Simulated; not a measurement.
The numbers below are computed, except where a source is named.
Cm26+, 70 electrons, occupied as [Xe] 4f14 5d2.

Level of theory: scalar-relativistic Kohn-Sham, LB94 model potential, spin-polarised, spherical densities, finite nucleus; open shells are filled with parallel spins first (spin-orbit coupling, left out, can overturn this in heavy ions); Fermi nuclear charge, rms radius 5.8153 fm (a radial shooting solver on a logarithmic mesh with Libxc functionals).

Energy parts (Ry):
part                    energy
kinetic             74299.9463
electron-nucleus  -154484.0460
Hartree             19276.9772
(The LB94 potential has no energy functional, so no total or exchange-correlation energy is given.)

Orbitals (lengths in bohr, moments of r in powers of bohr; <r^-3> diverges for s and p1/2; r(max) is where P^2 peaks; r(90%) holds 90 % of the orbital's charge):
| orbital | occ. | eigenvalue (Ry) | r(max) | r(90%) | <r^-3> | <1/r> |
|---|---|---|---|---|---|---|
| 1s down | 1 | -9539.029 | 0.007503 | 0.0238 | - | 132.7 |
| 1s up | 1 | -9539.026 | 0.007503 | 0.0238 | - | 132.7 |
| 2s up | 1 | -1856.533 | 0.04514 | 0.0839 | - | 31.33 |
| 2s down | 1 | -1856.518 | 0.04514 | 0.0839 | - | 31.33 |
| 2p up | 3 | -1528.904 | 0.03905 | 0.0828 | 57390 | 25.56 |
| 2p down | 3 | -1528.892 | 0.03905 | 0.0828 | 57390 | 25.56 |
| 3s up | 1 | -513.0866 | 0.1281 | 0.203 | - | 11.51 |
| 3s down | 1 | -513.0673 | 0.1281 | 0.203 | - | 11.51 |
| 3p up | 3 | -423.0157 | 0.1319 | 0.215 | 14170 | 9.903 |
| 3p down | 3 | -422.9973 | 0.1319 | 0.215 | 14170 | 9.903 |
| 3d up | 5 | -349.8130 | 0.1080 | 0.202 | 1515 | 9.145 |
| 3d down | 5 | -349.7801 | 0.1080 | 0.202 | 1515 | 9.145 |
| 4s up | 1 | -170.0131 | 0.2842 | 0.425 | - | 5.048 |
| 4s down | 1 | -169.9731 | 0.2842 | 0.425 | - | 5.047 |
| 4p up | 3 | -140.5581 | 0.3056 | 0.463 | 3835 | 4.400 |
| 4p down | 3 | -140.5316 | 0.3056 | 0.464 | 3831 | 4.398 |
| 4d up | 5 | -112.6401 | 0.3077 | 0.488 | 379.9 | 3.990 |
| 4d down | 5 | -112.6214 | 0.3078 | 0.489 | 379.5 | 3.988 |
| 4f up | 7 | -83.82460 | 0.2633 | 0.491 | 88.10 | 3.674 |
| 4f down | 7 | -83.81174 | 0.2633 | 0.492 | 88.02 | 3.673 |
| 5s down | 1 | -73.70283 | 0.5703 | 0.817 | - | 2.445 |
| 5s up | 1 | -73.69031 | 0.5708 | 0.818 | - | 2.440 |
| 5p up | 3 | -63.42098 | 0.6279 | 0.902 | 1141 | 2.149 |
| 5p down | 3 | -63.39539 | 0.6271 | 0.901 | 1149 | 2.155 |
| 5d up | 2 | -52.89877 | 0.6814 | 0.992 | 107.7 | 1.916 |
| 5d down | 0 | -52.84338 | 0.6802 | 0.991 | 108.6 | 1.922 |

The highest occupied level is 5d up at -719.72 eV. The density falls to 0.001 e/bohr^3 at r = 1.54 bohr. Spin moment in Bohr magnetons: 2. Summed over all electrons, <r^2> = 8.880 bohr^2, which gives a Langevin (diamagnetic) susceptibility term of -7.03 x 10^-6 cm^3/mol.

Run time: the run behind this needed 0.25 s on one thread (processor not recorded).
